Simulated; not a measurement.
`CC[SeH]` + `[OH][AlH2]` → `[OH][AlH][CH2][SeH]` + CH₄  (formal exchange of groups at a C–C bond)

Calculated with an electronic-structure code (gas phase, PBE0-D4/def2-TZVP geometries, no zero-point term in ΔE). CBS: MP2 limit from def2 TZ/QZ plus the TZ coupled-cluster correction, frozen cores. This one scheme is used for every species. Functionals use def2-TZVPP. B3LYP here is the variant with VWN-RPA as its local correlation; programs differ in this. For Se outer-core shells are correlated without core-valence functions, which leaves a few kJ/mol of doubt a bond. Scalar relativity is left out up to krypton. One conformer a species, not always the lowest. Close contacts that the SMILES don't draw, and that count in the energies: Se···Al 2.72 Å in `[OH][AlH][CH2][SeH]`.

(1) Is it downhill or uphill in electronic energy at CCSD(T)/CBS, and by how much? (An estimate is asked.)

(2) What do these levels give: r2SCANh-D4, r2SCAN, PBE0, B3LYP, MP2/def2-QZVPP, SCS-MP2/def2-QZVPP? (An estimate is asked.)

Largest T1 diagnostic among the species: 0.012.

## Answers

(1) Computed: Downhill: ΔE = -15.1 kcal/mol.

(2) The calculation gave: r2SCANh-D4 -16.9, r2SCAN -17.1, PBE0 -15.2, B3LYP -13.9, MP2/def2-QZVPP -15.4, SCS-MP2/def2-QZVPP -13.9 kcal/mol.

At CCSD(T), def2-SVP lies +3.0 kcal/mol from the extrapolated value and def2-TZVPP +0.4 kcal/mol. Leaving LDA and LC-ωPBE aside and taking each functional with its dispersion term where it has one, the values, not all of them listed here, spread over 3.6 kcal/mol, from r2SCAN-D4 to CAM-B3LYP-D4. The D4 term adds −0.8 kcal/mol with B3LYP and −0.4 kcal/mol with PBE0; it sums over pairs of atoms, weighted by their polarisabilities, and B3LYP, whose exchange is more repulsive, gets the larger term.

Wall-clock times of runs on species here (5 to 9 atoms): PBE0-D4/def2-TZVPP single point (4 runs), 0.25 to 3.8 s each; CAM-B3LYP-D4/def2-TZVPP single point (4 runs), 0.35 to 4.5 s each; CCSD(T)/def2-SVP single point (4 runs), 0.2 to 5.5 s each; PBE0-D4/def2-TZVP relaxation (4 runs), 0.85 to 23 s each; MP2/def2-QZVPP single point (2 runs), 26 to 30 s each; PBE0-D4/def2-TZVP vibrational analysis (4 runs), 1.7 s to 2.3 min each. They ran on 2 to 4 threads of Arm Neoverse V1 (where recorded). Some hosts were shared, so the times are rough. The program was a development build.
